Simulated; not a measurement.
O+, 7 electrons, occupied as [He] 2s2 2p3 (the NIST ground configuration).

Method: scalar-relativistic Kohn-Sham, BLYP, spin-unpolarised, spherical densities, finite nucleus; Fermi nuclear charge, rms radius 2.6991 fm; computed with a radial shooting solver on a logarithmic mesh with Libxc functionals.

Energy parts (Ry):
| part | energy |
|---|---|
| total | -148.95347 |
| kinetic | 148.81426 |
| electron-nucleus | -345.55096 |
| Hartree | 63.60946 |
| exchange-correlation | -15.82623 |

Orbitals (lengths in bohr, moments of r in powers of bohr):
1s: occ. 2; eigenvalue (Ry) -39.27283; <r^4> 0.007581; <r^2> 0.05378; <1/r> 7.637
2s: occ. 2; eigenvalue (Ry) -2.90529; <r^4> 3.837; <r^2> 1.418; <1/r> 1.342
2p: occ. 3; eigenvalue (Ry) -1.79746; <r^4> 5.829; <r^2> 1.579; <1/r> 1.213

The highest occupied level is 2p at -24.456 eV. The electron density at the nucleus is 324.1 e/bohr^3 (large components only). Summed over all electrons, <r^2> = 7.680 bohr^2, which gives a Langevin (diamagnetic) susceptibility term of -6.08 x 10^-6 cm^3/mol.

Timing: the calculation behind this took 0.07 s of wall time on one thread (processor not recorded).
